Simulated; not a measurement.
Reaction (hydrogenolysis of the Al–N bond): `C[NH][AlH][Cl]` + H₂ → `[AlH2][Cl]` + CH₃NH₂

Isolated molecules relaxed with PBE0-D4/def2-TZVP; ΔE leaves out vibrations. CBS: MP2 limit from def2 TZ/QZ plus the TZ coupled-cluster correction, frozen cores. This one scheme is used for every species. DFT in def2-TZVPP. One conformer a species, not always the lowest.

```
             level  ΔE (kJ/mol)
           PBE0-D4         77.0
           r2SCANh         83.1
    MP2/def2-TZVPP         89.4
SCS-MP2/def2-QZVPP         83.7
```

(1) What does CCSD(T)/CBS give? (Best estimate.)

Largest T1 diagnostic among the species: 0.010.

Answers

(1) Computed: +82.5 kJ/mol. The listed levels differ from it by -5.5, 0.6, 6.9, 1.2 kJ/mol.

The D4 term adds +9.9 kJ/mol with B3LYP and +5.5 kJ/mol with PBE0; it sums over pairs of atoms, weighted by their polarisabilities, and B3LYP, whose exchange is more repulsive, gets the larger term. Leaving LDA and LC-ωPBE aside and taking each functional with its dispersion term where it has one, the values, not all of them listed here, spread over 15.7 kJ/mol, from B97M-V to r2SCAN-D4. LDA lies +9.7 kJ/mol from PBE without D4. At CCSD(T), def2-SVP lies −6.9 kJ/mol from the extrapolated value and def2-TZVPP −1.2 kJ/mol.

B3LYP here is the variant with VWN-RPA as its local correlation; programs differ in this.

CCSD(T)/CBS has its own doubt, a few kJ/mol and more with outer-core shells, so smaller differences from it don't rank the levels.

Wall-clock times of runs on species here (2 to 9 atoms): CCSD(T)/def2-SVP single point (4 runs), 0.1 to 5 s each on 2 to 4 threads; r2SCAN-D4/def2-TZVPP single point (4 runs), 0.2 to 12 s each on 2 to 4 threads; PBE0-D4/def2-TZVP relaxation (4 runs), 0.15 to 48 s each on 2 to 4 threads; MP2/def2-QZVPP single point (2 runs), 4.9 to 37 s each on 2 threads. The processor was Arm Neoverse V1 (where recorded). Some hosts were shared with other jobs. The program was a development build.
